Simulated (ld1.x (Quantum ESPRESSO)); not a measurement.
Plane-wave convergence, TM potential for samarium

samarium, norm-conserving Troullier–Martins (Kleinman–Bylander form), made with ld1.x (Quantum ESPRESSO) 7.5 (PBE, scalar-relativistic). Core [Xe], reference 4f6 5d0 6s2 6p0. Waves: 6s (bound): rc 3.75 bohr; 6p (bound, empty): rc 3.60 bohr; 5d (bound, empty): rc 3.55 bohr; 4f (bound): rc 1.00 bohr. Local part: all-electron potential smoothed inside 0.90 bohr (lloc = -1). Core correction: Bessel-smoothed model core inside 0.70 bohr.

The pseudo-atom Hamiltonian at the reference potential is diagonalised in spherical Bessel functions j_l(qr) that vanish at 20 bohr, with q² up to the cutoff. All-electron valence levels (Ry): 6s -0.2633, 6p -0.0888, 5d -0.1236, 4f -0.1815.

Question: How do the lowest levels (Ry) of each channel move with the cutoff, and are there ghosts?

Answer:

| cutoff (Ry) | s #1 | s #2 | s #3 | p #1 | p #2 | p #3 | d #1 | d #2 | f #1 | f #2 | Σ f·Δε (mRy) |
| --- | --- | --- | --- | --- | --- | --- | --- | --- | --- | --- | --- |
| 8 | -15.9343 | -0.2631 | 0.0010 | -2.4275 | -0.0885 | 0.0466 | -0.1069 | 0.0486 | 0.0911 | 0.2000 | 1634.4 |
| 25 | -31.9303 | -1.5435 | -0.2633 | -11.5154 | -0.0887 | 0.0463 | -0.1236 | 0.0466 | 0.0911 | 0.1997 | 1633.9 |
| 50 | -39.4995 | -5.6867 | -0.2633 | -18.1226 | -0.3983 | -0.0887 | -0.1236 | 0.0466 | 0.0911 | 0.1996 | 1633.8 |
| 100 | -41.6765 | -8.5766 | -0.2633 | -21.2882 | -1.3325 | -0.0887 | -0.1236 | 0.0465 | 0.0910 | 0.1992 | 1633.6 |
| 180 | -41.8550 | -9.0938 | -0.2633 | -21.5936 | -1.5148 | -0.0887 | -0.1236 | 0.0465 | 0.0829 | 0.0978 | 1584.7 |
| 400 | -41.8577 | -9.1066 | -0.2633 | -21.6004 | -1.5206 | -0.0887 | -0.1236 | 0.0465 | -0.1812 | 0.0913 | 0.0 |

Result: ghost states, extra bound levels that the all-electron valence spectrum of the same l lacks: s at -569.5 eV, p at -293.9 eV, s at -123.9 eV, p at -20.7 eV (a true bound ghost makes a file unfit for plane-wave use); 10 mRy is reached at 300 Ry and 1 mRy at over 300 Ry.

Its largest configuration-test error is -6686 meV.

The run behind this took 2 s of wall time on one thread (processor not recorded).
